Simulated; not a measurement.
Neutral californium inside a hard spherical wall (all orbitals vanish at R), configuration held at [Rn] 5f10 7s2 and not refilled when levels cross. Method: scalar-relativistic Kohn-Sham, PBE, spin-polarised, spherical densities, finite nucleus; open shells are filled with parallel spins first (spin-orbit coupling, left out, can overturn this in heavy ions); Fermi nuclear charge, rms radius 5.84 fm (estimated from 0.836 A^(1/3) + 0.57 fm); computed with a radial shooting solver on a logarithmic mesh with Libxc functionals. Eigenvalues in eV for spin up, with the zero of energy where the potential of the charges vanishes at infinity; a dash marks a level that is unbound or too diffuse for the functional's potential to be trusted. A positive occupied level is held by the wall or, in an anion where self-interaction has pushed it up, behind a barrier. The pressure on the wall is -dE/dV.

R (bohr)  E (hartree)  kinetic (hartree)    e(6s)    e(6p)   e(5f)   e(7s)  e(6d, empty)  e(7p, empty)  pressure (GPa)
free      -32913.0336          39784.303  -57.011  -24.823  -5.060  -4.054        -0.917        -0.897               0
20        -32913.0336          39784.303  -57.011  -24.823  -5.060  -4.054        -0.917        -0.895        < 0.0001
12        -32913.0334          39784.307  -56.986  -24.798  -5.036  -4.035        -0.879        -0.761         0.00429
5         -32912.7679          39785.629  -53.307  -21.300  -1.368   1.219         3.536         9.378            26.7
4         -32912.1825          39788.227  -49.509  -17.805   2.616   9.525         8.775        22.805             159
2.5       -32903.9559          39821.898  -24.236   10.112  31.192  86.094        50.263        124.08            6600
1.5       -32818.5097          40117.124   132.04   209.89  161.21  542.60        308.19        646.26          285000

Timing: 7 timed runs behind this took 0.38 to 0.51 s of wall time each (median 0.45 s), on one thread (processor not recorded).
